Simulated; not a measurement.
Results of a calculation; reference values are marked as such.
The nuclear charge of neutral moscovium is varied continuously with 115 electrons held in [Rn] 5f14 6d10 7s2 7p3 (a fixed model configuration). Code: a radial shooting solver on a logarithmic mesh with Libxc functionals. Model: scalar-relativistic Kohn-Sham, PBE, spin-polarised, spherical densities, finite nucleus; open shells are filled with parallel spins first (spin-orbit coupling, left out, can overturn this in heavy ions); Fermi nuclear charge, rms radius 6.1 fm (estimated from 0.836 A^(1/3) + 0.57 fm). By the Hellmann-Feynman theorem dE/dZ = E(electron-nucleus)/Z, the electronic potential at the nucleus (averaged over a nucleus of fixed radius). The scalar-relativistic energy here is not variational (the density holds large components alone), so the two differ by a part that grows with Z.

Z = 114.75: E (hartree) -50125.4745; E(electron-nucleus)/Z (hartree) -1176.08; HOMO 7p; e(HOMO) (eV) -3.084; <r> HOMO (bohr) 3.398
Z = 115: E (hartree) -50426.5800; E(electron-nucleus)/Z (hartree) -1181.68; HOMO 7p; e(HOMO) (eV) -4.790; <r> HOMO (bohr) 3.237
Z = 115.25: E (hartree) -50729.1510; E(electron-nucleus)/Z (hartree) -1187.31; HOMO 7p; e(HOMO) (eV) -6.627; <r> HOMO (bohr) 3.105
Z = 115.5: E (hartree) -51033.1963; E(electron-nucleus)/Z (hartree) -1192.97; HOMO 7p; e(HOMO) (eV) -8.579; <r> HOMO (bohr) 2.993
Z = 115.75: E (hartree) -51338.7247; E(electron-nucleus)/Z (hartree) -1198.67; HOMO 7p; e(HOMO) (eV) -10.634; <r> HOMO (bohr) 2.895
Z = 116: E (hartree) -51645.7455; E(electron-nucleus)/Z (hartree) -1204.41; HOMO 7p; e(HOMO) (eV) -12.784; <r> HOMO (bohr) 2.810

The central difference of E at Z = 115 is -1207.353 hartree, to compare with the third column; the second derivative is -23.4 hartree.

Cost: 6 timed runs behind this took 0.5 to 0.52 s of wall time each (median 0.51 s), on one thread (processor not recorded).
